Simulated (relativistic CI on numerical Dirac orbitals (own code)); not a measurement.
**Line list: Electric-dipole lines, Bh45+**

Computed by Dirac-Coulomb-Breit CI, separate exchange-only KLI orbitals for each configuration, QED by a radiative potential, unscaled Slater integrals (own radial code, finite nucleus).

Configurations in the expansion (outside the closed core [Kr] 4d10): 4f14 5s2, 4f14 5s 5p, 4f14 5s 5d, 4f14 5s 5f, 4f14 5s 5g, 4f14 5p 5d, 4f13 5s2 5p, 4f14 5p2, 4f13 5p3, 4f14 5d2, 4f13 5p 5d2, 4f14 5f2, 4f13 5p 5f2, 4f14 5p 5f, 4f13 5p2 5f. Double excitations out of closed p, d and f shells are left out; levels of such configurations are missing from the list, as are those of other unlisted configurations, and high levels can miss mixing partners.

```tsv
λ vac (Å)	Lower	Upper	A (s⁻¹)	E lower (eV)	E upper (eV)
34.054	4f14 5p 5d 3F°_2 [17]	4f14 5d2 3F_2 [59]	3.50e+12	550.80	914.87
34.143	4f14 5s 5p 3P°_0 [2]	4f14 5s 5d 3D_1 [12]	2.40e+12	91.03	454.16
34.362	4f14 5p2 3P_1 [7]	4f14 5p 5d 3P°_1 [37]	2.89e+12	402.11	762.93
34.378	4f14 5p2 1D_2 [8]	4f14 5p 5d 3F°_3 [38]	2.82e+12	403.59	764.24
34.455	4f14 5s 5p 3P°_1 [3]	4f14 5s 5d 3D_2 [14]	3.62e+12	98.30	458.14
34.495	4f14 5p2 3P_0 [4]	4f14 5p 5d 3D°_1 [18]	4.78e+12	205.39	564.82
34.689	4f14 5p 5d 3P°_2 [19]	4f14 5d2 3P_2 [63]	2.77e+12	594.06	951.48
34.730	4f14 5p2 3P_1 [7]	4f14 5p 5d 3D°_2 [35]	1.82e+12	402.11	759.11
34.794	4f14 5p 5d 3F°_3 [20]	4f14 5d2 1G_4 [62]	3.27e+12	594.51	950.85
34.874	4f14 5p2 1D_2 [8]	4f14 5p 5d 3D°_2 [35]	2.12e+12	403.59	759.11
35.050	4f14 5p 5d 3F°_3 [20]	4f14 5d2 3F_3 [61]	1.98e+12	594.51	948.24
35.418	4f14 5p 5d 3D°_1 [18]	4f14 5d2 3F_2 [59]	3.75e+12	564.82	914.87
39.425	4f14 5s 5d 3D_3 [15]	4f14 5p 5d 3D°_3 [45]	1.15e+12	489.81	804.29
39.727	4f14 5s 5p 3P°_2 [5]	4f14 5p2 3P_2 [21]	2.13e+12	294.69	606.78
39.855	4f14 5s 5p 3P°_0 [2]	4f14 5p2 3P_1 [7]	1.50e+12	91.03	402.11
40.248	4f14 5s2 1S_0 [1]	4f14 5s 5p 1P°_1 [6]	3.01e+12	0.00	308.05
40.356	4f14 5s 5f 3F°_3 [32]	4f14 5p 5f 3G_4 [69]	1.46e+12	680.11	987.33
40.504	4f14 5s 5d 3D_2 [14]	4f14 5p 5d 3F°_3 [38]	2.71e+12	458.14	764.24
40.545	4f14 5s 5p 1P°_1 [6]	4f14 5p2 1S_0 [22]	4.14e+12	308.05	613.85
40.612	4f14 5s 5p 3P°_1 [3]	4f14 5p2 1D_2 [8]	1.45e+12	98.30	403.59
40.974	4f14 5s 5f 3F°_4 [33]	4f14 5p 5f 3G_5 [71]	2.03e+12	688.89	991.48
41.504	4f14 5s 5p 1P°_1 [6]	4f14 5p2 3P_2 [21]	2.33e+12	308.05	606.78
41.520	4f14 5s 5d 3D_3 [15]	4f14 5p 5d 3F°_4 [41]	2.30e+12	489.81	788.42
41.633	4f14 5s 5d 1D_2 [16]	4f14 5p 5d 3P°_2 [44]	1.73e+12	496.13	793.93
54.628	4f14 5p 5d 3F°_2 [17]	4f14 5p 5f 3G_3 [39]	1.28e+12	550.80	777.76
54.976	4f14 5s 5d 3D_1 [12]	4f14 5s 5f 3F°_2 [31]	1.19e+12	454.16	679.69
55.575	4f14 5p 5d 3F°_3 [38]	4f14 5p 5f 3G_4 [69]	1.88e+12	764.24	987.33
55.615	4f14 5p 5d 3D°_2 [35]	4f14 5p 5f 3F_3 [66]	1.37e+12	759.11	982.05
55.856	4f14 5s 5d 3D_2 [14]	4f14 5s 5f 3F°_3 [32]	8.43e+11	458.14	680.11
56.698	4f14 5p 5d 3D°_1 [18]	4f14 5p 5f 3F_2 [40]	1.04e+12	564.82	783.49
61.059	4f14 5p 5d 3F°_4 [41]	4f14 5p 5f 3G_5 [71]	1.18e+12	788.42	991.48
61.925	4f14 5p 5d 3D°_3 [45]	4f14 5p 5f 1G_4 [75]	2.22e+12	804.29	1004.51
62.279	4f14 5s 5d 3D_3 [15]	4f14 5s 5f 3F°_4 [33]	8.91e+11	489.81	688.89
62.774	4f14 5p2 3P_2 [21]	4f14 5p 5d 3D°_3 [45]	1.54e+12	606.78	804.29
63.039	4f14 5p 5d 3P°_2 [19]	4f14 5p 5f 3D_3 [43]	9.34e+11	594.06	790.74
63.115	4f14 5s 5d 1D_2 [16]	4f14 5s 5f 1F°_3 [34]	9.12e+11	496.13	692.57
63.268	4f14 5p 5d 3F°_3 [20]	4f14 5p 5f 3G_4 [42]	7.83e+11	594.51	790.48
63.542	4f14 5s 5p 3P°_2 [5]	4f14 5s 5d 3D_3 [15]	8.34e+11	294.69	489.81
64.592	4f14 5p2 3P_1 [7]	4f14 5p 5d 3P°_2 [19]	7.21e+11	402.11	594.06
64.939	4f14 5p2 1D_2 [8]	4f14 5p 5d 3F°_3 [20]	6.35e+11	403.59	594.51
65.840	4f14 5s 5f 3F°_2 [31]	4f14 5s 5g 3G_3 [53]	7.47e+11	679.69	868.00
65.923	4f14 5s 5p 1P°_1 [6]	4f14 5s 5d 1D_2 [16]	6.90e+11	308.05	496.13
66.064	4f14 5s 5f 3F°_3 [32]	4f14 5s 5g 3G_4 [52]	6.00e+11	680.11	867.78
68.952	4f14 5s 5f 3F°_4 [33]	4f14 5s 5g 3G_5 [55]	6.19e+11	688.89	868.70
69.137	4f14 5s 5f 1F°_3 [34]	4f14 5s 5g 1G_4 [58]	6.73e+11	692.57	871.90
```

Terms are leading LS components. Brackets give the number of a level in order of energy, since labels repeat. The list gives strong lines, with weight on those to low levels, without lines whose two gauges differ by over a factor of 2.5, among the lowest 200 of 1752 levels, so that lines to higher ones, which can be the strongest, are missing. Levels whose partners in the same complex of configurations lie outside the list can be far off, and so can their lines. Rates are taken at the computed energies, electric ones in the length gauge.

At this charge energies of transitions that change n are usually good to better than 1 %, and those within a shell (Δn = 0) to a few per cent.

Task: From the table, what is the radiative lifetime of 4f14 5d2 3F_2?

Result: The listed rates from this level add up to about 7.25e+12 s⁻¹, 98 % of its decay; with all channels τ = 1.35e-13 s.

LS names give the leading component of a level, which can be under half, so a name can repeat, a term be missing and a line seem to break the LS rules.

The calculation behind this took 3.2 s of wall time on one thread of Intel Xeon Platinum 8259CL (Skylake/Cascade Lake). The host was shared with other jobs, which can slow a run.
